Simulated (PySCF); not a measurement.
A series of related molecules.

All values: PBE0/def2-SVPD (PySCF) at GFN2-xTB geometries, gas phase, one conformer each. Core orbitals are frozen in the response; Δα² is half the sum of the squared differences of the principal polarisabilities.

Question: Rank by mean static polarisability, highest first.
A. `C#CP(C)CP`
B. `C#CP(C)C=C`
C. `C#CCP(C)C=C`
D. `[SiH3]CP(C=C)C`
E. `O=C(C)P(C)C#C`

Answer: D (15.26 Å³), A (14.65 Å³), C (14.29 Å³), E (12.95 Å³), B (12.53 Å³).

Question: Rank by dipole moment, lowest first.
A. `[CH:1]#[C:2][P:3]([CH3:4])[CH2:5][PH2:6]` with C2–P3–C5–P6 77°, P3–C5–P6–H -47° and 45°
B. `[CH:1]#[C:2][P:3]([CH3:4])[CH:5]=[CH2:6]` with C2–P3–C5–C6 22°
C. `[CH2:1]=[CH:2][P:3]([CH3:4])[CH2:5][SiH3:6]` with C1–C2–P3–C4 -33°, C2–P3–C5–Si6 55°
D. `[CH:1]#[C:2][P:3]([CH3:4])[C:5]([CH3:6])=[O:7]` with C2–P3–C5–C6 53°

Answer: C (0.64 D), B (1.24 D), A (1.58 D), D (2.01 D).

Question: Rank by HOMO energy, lowest first.
A. `C#CP(C)CCC`
B. `C#CP(C)CP`
C. `C=CP(C)C[SiH3]`

Answer: B (-6.93 eV), A (-6.71 eV), C (-6.27 eV).

All values together:

```tsv
SMILES	change	formula	μ (D)	HOMO (eV)	LUMO (eV)	α (Å³)	Δα (Å³)	electrons	α per electron (Å³)
C#CP(C)C=C	parent	C5H7P	1.24	-6.69	-0.29	12.53	4.72	52	0.241
C#CP(C)CC	vinyl replaced by C2H5	C5H9P	1.36	-6.72	0.07	12.68	4.01	54	0.235
C#CP(C)C(C)=O	vinyl replaced by COCH3	C5H7OP	2.01	-6.74	-1.07	12.95	4.74	60	0.216
C#CP(C)CCC	vinyl replaced by nPr	C6H11P	1.29	-6.71	0.11	14.53	4.26	62	0.234
C=CP(C)C[SiH3]	ethynyl replaced by CH2SiH3	C4H11PSi	0.64	-6.27	-0.28	15.26	3.38	64	0.238
C#CP(C)CP	vinyl replaced by CH2PH2	C4H8P2	1.58	-6.93	-0.18	14.65	4.61	62	0.236
C#CCP(C)C=C	ethynyl replaced by propargyl	C6H9P	0.59	-6.75	-0.36	14.29	3.52	60	0.238
```

Conformers: `[CH:1]#[C:2][P:3]([CH3:4])[CH:5]=[CH2:6]` with C2–P3–C5–C6 22°; `[CH:1]#[C:2][P:3]([CH3:4])[CH2:5][CH3:6]` with C2–P3–C5–C6 75°; `[CH:1]#[C:2][P:3]([CH3:4])[C:5]([CH3:6])=[O:7]` with C2–P3–C5–C6 53°; `[CH:1]#[C:2][P:3]([CH3:4])[CH2:5][CH2:6][CH3:7]` with C2–P3–C5–C6 74°, P3–C5–C6–C7 180°; `[CH2:1]=[CH:2][P:3]([CH3:4])[CH2:5][SiH3:6]` with C1–C2–P3–C4 -33°, C2–P3–C5–Si6 55°; `[CH:1]#[C:2][P:3]([CH3:4])[CH2:5][PH2:6]` with C2–P3–C5–P6 77°, P3–C5–P6–H -47° and 45°; `[CH:1]#[C:2][CH2:3][P:4]([CH3:5])[CH:6]=[CH2:7]` with C2–C3–P4–C5 -52°, C3–P4–C6–C7 106°.

Question: Give the shifts from the parent, `C#CP(C)C=C`.

Answer: 
```tsv
SMILES	change in μ (D)	change in HOMO (eV)	change in LUMO (eV)	change in mean α (Å³)
C#CP(C)CC	+0.12	-0.03	+0.36	+0.15
C#CP(C)C(C)=O	+0.77	-0.05	-0.78	+0.42
C#CP(C)CCC	+0.05	-0.02	+0.40	+2.00
C=CP(C)C[SiH3]	-0.60	+0.42	+0.01	+2.73
C#CP(C)CP	+0.34	-0.24	+0.11	+2.12
C#CCP(C)C=C	-0.65	-0.06	-0.07	+1.76
```

Question: How closely does the mean polarisability follow the number of electrons in this set?

Answer: The correlation coefficient is 0.89; α per electron runs from 0.216 to 0.241 Å³.

Cost: 7 timed runs behind this (TDDFT PBE0/def2-SVPD; inputs of 13 to 18 atoms) took 35 s to 2.4 min of wall time each (median 73 s), on one thread of Arm Neoverse V1 (where recorded). Some hosts were shared with other jobs.
